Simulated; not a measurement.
# F⁻ ··· C₂H₆S

The pair of F⁻ (SMILES [F-], atom 1) and C₂H₆S (SMILES CSC, atoms 2–10), both closed shells, in one local arrangement (a lower one may exist), relaxed at PBE0-D4/def2-TZVPD:

```xyz
10
angstrom
F 0.5587 1.1901 -1.8387
C 0.8483 0.5749 0.9678
S 0.0776 -1.0594 0.9322
C -0.9779 -0.8703 -0.5227
H 0.9137 0.9372 -0.0833
H 1.8421 0.4647 1.4089
H 0.2642 1.2710 1.5766
H -0.4712 -0.1589 -1.2136
H -1.0891 -1.8550 -0.9834
H -1.9665 -0.4942 -0.2440
```

Computed with an electronic-structure code (basis: def2-TZVPPD, with def2-QZVPPD for the basis limit); correlated methods freeze the cores. B3LYP uses VWN-RPA correlation. Extrapolation: Hartree–Fock as exp(−7.88 √X), correlation as X^−2.97. Interaction energies count from these two fragments, frozen as in the pair, with the counterpoise correction; negative means bound.

Problem. What is the interaction energy by CCSD(T) at an estimated basis limit (MP2 extrapolated from triple and quadruple zeta, plus CCSD(T) − MP2 in triple zeta)? (An estimate is asked for; the value comes from the calculation.)

Solution. The calculation gives: -90.2 kJ/mol. Hartree–Fock alone gives -70.8 kJ/mol at the basis limit. It counts from the two fragments frozen as in the pair.

The same quantity by other methods in triple zeta, and each one's difference from that estimate:
```tsv
method	E_int (kJ/mol)	difference
PBE-D4	-95.5	-5.2
revPBE-D4	-88.0	2.3
BLYP-D4	-87.5	2.7
r2SCAN-D4	-98.5	-8.3
B97M-V	-93.1	-2.9
PBE0-D4	-95.5	-5.2
B3LYP-D4	-90.3	-0.1
HSE06-D4	-95.4	-5.2
wB97X-V	-88.4	1.8
wB97M-V	-89.5	0.7
B2PLYP	-84.0	6.2
HF	-70.4	19.9
MP2	-83.1	7.2
CCSD	-81.7	8.6
CCSD(T)	-84.7	5.5
```
Differences are method less estimate.

Energy to bend the free fragments (PBE0-D4 minima) into their shapes in the pair, CCSD(T)/def2-TZVPPD: C₂H₆S 11.5 kJ/mol. This must be added to the interaction energy to get the binding energy from relaxed fragments.

Basis-set superposition shift (counterpoise-corrected less uncorrected): CCSD(T) 5.3; MP2 5.2; HF 0.3; PBE0-D4 0.3; wB97M-V 0.3 kJ/mol.

The T1 diagnostic stays at or below 0.023.

For scale, one of the runs: CCSD(T)/def2-TZVPPD, 267 basis functions, launched by `dft run in.yaml --threads 4 --pin off --events-out ev --progress --plain --max-ram 9574MiB`. Hardware: 4 CPU threads of an Arm Neoverse V1, shared host. Wall time 3.1 min; peak host memory 6.8 GiB.
